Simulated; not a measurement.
The numbers below are computed, except where a source is named.
Q: Level of theory: Dirac Kohn-Sham, PBE, spin-unpolarised, spherical densities, finite nucleus; open shells are shared between the two j in proportion to 2j + 1; Fermi nuclear charge, rms radius of each element as measured or else 0.836 A^(1/3) + 0.57 fm (a radial shooting solver on a logarithmic mesh with Libxc functionals). Each species is in its NIST ground configuration. Rank Am, Pa, Bk, Md, Np, U, Ac, Cm, Fm, No, Pu, Cf, Es, Lr, Th by Delta-SCF ionisation energy (eV), largest first.

A: No 6.892, Np 6.817, Md 6.817, Fm 6.743, Es 6.672, Cf 6.602, Bk 6.534, Am 6.403, Pu 6.339, Th 6.195, U 5.410, Pa 5.390, Cm 5.228, Ac 5.114, Lr 4.017.

Run times: 30 timed runs behind this took 0.17 to 0.21 s of wall time each (median 0.2 s), on one thread (processor not recorded).
